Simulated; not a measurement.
# How the barrier moves along a series

1,2-elimination: in every member these bonds form or tighten: C–H; these break or loosen: Al–C, H–O. Only the spectator groups change.

Gas-phase electronic energies, without zero-point energy, by CCSD(T) at an estimated basis limit (MP2 extrapolated from triple and quadruple zeta, plus CCSD(T) − MP2 in triple zeta); the program, def2-TZVPP and QZVPP, frozen cores, on PBE0-D4/def2-TZVP structures. Extrapolation: Hartree–Fock as exp(−7.88 √X), correlation as X^−2.97. All energies, in kJ/mol, count from the reactant; the end structure is reached by relaxing down from the saddle. Brackets give SMILES, or, where every atom is bracketed, only which atoms are joined. Steps whose reference was doubtful or whose search ended elsewhere are left out.

| reactants | products | saddle | end structure | saddle by PBE0-D4/TZ |
| --- | --- | --- | --- | --- |
| CH₄AlClO ([CH3][Al]([OH])[Cl]) | AlClO + CH₄ | 294.8 | 243.5 | 285.0 |
| CH₅AlO ([CH3][AlH][OH]) | AlHO ([O][AlH]) + CH₄ | ? | 215.9 | 271.4 |
| C₂H₇AlO ([CH3][Al]([CH3])[OH]) | CH₃AlO ([CH3][Al][O]) + CH₄ | 275.3 | 208.9 | 265.0 |
| C₂H₇AlO ([CH3][CH2][AlH][OH]) | AlHO ([O][AlH]) + C₂H₆ (CC) | 274.0 | 204.1 | 264.3 |

Problem. What is the height of the saddle for CH₅AlO ([CH3][AlH][OH])? (An estimate is asked for; the value comes from the calculation.)

Solution. The calculation gives: 280.5 kJ/mol relative to the reactant, between the members at 275.3 and 294.8.

Problem. How do the PBE0-D4 saddles lie against the coupled-cluster estimate?

Solution. All lower, by 9.2 to 10.3 kJ/mol.

No T1 diagnostic of these runs exceeds 0.023.

For scale, one of the runs: CCSD(T)/def2-TZVPP, 233 basis functions, launched by `dft run in.yaml --threads 4 --pin off --events-out ev --progress --plain --max-ram 9574MiB`. Time: 98 s of wall clock on 4 CPU threads of an AMD EPYC; the host was shared. Peak host memory: 4.1 GiB.
